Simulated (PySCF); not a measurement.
# Complete the spectrum of Cu(SMe2)(vinyl)

Species: Cu(SMe2)(vinyl), C4H9CuS (singlet state).
SMILES: `C=[CH][Cu]<-[S](C)C`

Theory: PySCF, TDDFT wB97X-D/def2-SVPD, vertical, gas phase, core orbitals frozen in the response. Geometry: PBE0-D3(BJ)/def2-SVP; no solvent, vibrations or thermal averaging.

Lowest singlets, with some entries withheld (?).

| state | E (eV) | f | main configurations (H = HOMO, L = LUMO) |
| --- | --- | --- | --- |
| S1 | 4.51 | 0.044 | H→L (85%) |
| S2 | 4.98 | 0.037 | H→L+2 (40%), H→L+1 (34%) |
| S3 | 5.17 | ? | H→L+2 (36%), H-1→L (17%), H→L+1 (15%) |
| S4 | 5.38 | 0.190 | H-1→L (47%), H→L+1 (16%) |
| S5 | 5.43 | ? | ? |
| S6 | 5.52 | 0.0014 | H-3→L (53%), H-5→L (12%), H→L+4 (11%) |
| S7 | 5.55 | 0.0023 | H-1→L+2 (67%), H-6→L+2 (9%) |
| S8 | 5.57 | 0.015 | ? |
| S9 | ? | 0.0040 | H-5→L (65%), H→L+4 (8%) |
| S10 | 5.65 | 0.015 | H-1→L+1 (38%), H-1→L+3 (18%) |
| S11 | 5.95 | 0.0000 | ? |
| S12 | ? | 0.022 | H-3→L+1 (34%), H-5→L+2 (15%), H-5→L+1 (11%) |
| S13 | 6.05 | 0.030 | H-5→L+1 (28%), H-2→L+1 (19%), H-5→L+3 (8%) |
| S14 | 6.06 | ? | H-4→L+1 (36%), H-4→L+2 (9%), H-4→L+3 (9%) |
| S15 | 6.15 | 0.082 | H-5→L+2 (37%), H-2→L+2 (23%), H-3→L+2 (8%) |

Problem. Supply the missing values.

Solution. 
- S3: f = 0.012
- S5: f = 0.0017; H-2→L (65%), H→L+4 (9%), H-3→L (8%)
- S8: H-4→L (80%)
- S9: E = 5.58 eV
- S11: H-2→L (16%), H→L+4 (15%), H-4→L+2 (13%)
- S12: E = 5.99 eV
- S14: f = 0.0072

Problem. What is the mean static polarisability from the same response equations?

Solution. 98.8 au (14.64 Å³), with principal values 81.2, 87.5 and 127.7 au.

Problem. Where do the lowest triplets lie (Tamm–Dancoff)?

Solution. T1 4.12 eV, H-1→L (35%), H-1→L+4 (34%), H-1→L+10 (20%); T2 4.16 eV, H→L (75%), H→L+4 (16%); T3 4.71 eV, H→L+1 (58%), H→L+3 (19%); T4 4.84 eV, H→L+2 (72%). E(S1) − E(T1) = +0.39 eV.

Problem. How far apart are S11 and S13, in eV and cm⁻¹?

Solution. 6.053 − 5.946 = 0.107 eV, or about 860 cm⁻¹.

The run took 85 s (with the writing of density and orbital grids) on one thread of an Intel Xeon Platinum 8259CL at 2.50 GHz, on a shared host, and the process peaked at 1.0 GiB of memory.
